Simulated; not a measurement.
Isolated molecules relaxed with PBE0-D4/def2-TZVP; ΔE leaves out vibrations. CCSD(T)/CBS is the MP2 limit (def2-TZVPP, def2-QZVPP) plus CCSD(T) − MP2 in def2-TZVPP, frozen cores. This one scheme is used for every species. Functionals use def2-TZVPP. Scalar relativity is left out up to krypton. One conformer a species, not always the lowest.

`[NH2][Zn][O]CF` + H₂ → `C[O][Zn][NH2]` + H–F  (hydrogenolysis of a C–F bond)

| species | r2SCAN0-D4 energy (Eh) |
| --- | --- |
| `[NH2][Zn][O]CF` | -2049.65129 |
| H₂ | -1.17055 |
| `C[O][Zn][NH2]` | -1950.39929 |
| H–F | -100.43391 |

Task: Work out ΔE.

Result: ΔE = (-1950.39929) + (-100.43391) − (-2049.65129) − (-1.17055) = -0.01136 Eh = -0.31 eV. CCSD(T)/CBS gives -0.42 eV.

Largest T1 diagnostic among the species: 0.016.

From r2SCAN to r2SCAN0 (25 % exact exchange), in def2-TZVPP and without D4, ΔE moves by −0.05 eV. At CCSD(T), def2-SVP lies +0.25 eV from the extrapolated value and def2-TZVPP +0.05 eV.

Wall-clock times of runs on species here: PBE0-D4/def2-TZVP vibrational analysis (4 runs), 0.15 to 53 s each. They ran on 2 to 4 threads of AMD EPYC 7R13 or AMD EPYC 9R45 (where recorded), plus one NVIDIA H100 GPU for one of the runs. Some shared hosts and GPUs; development build.
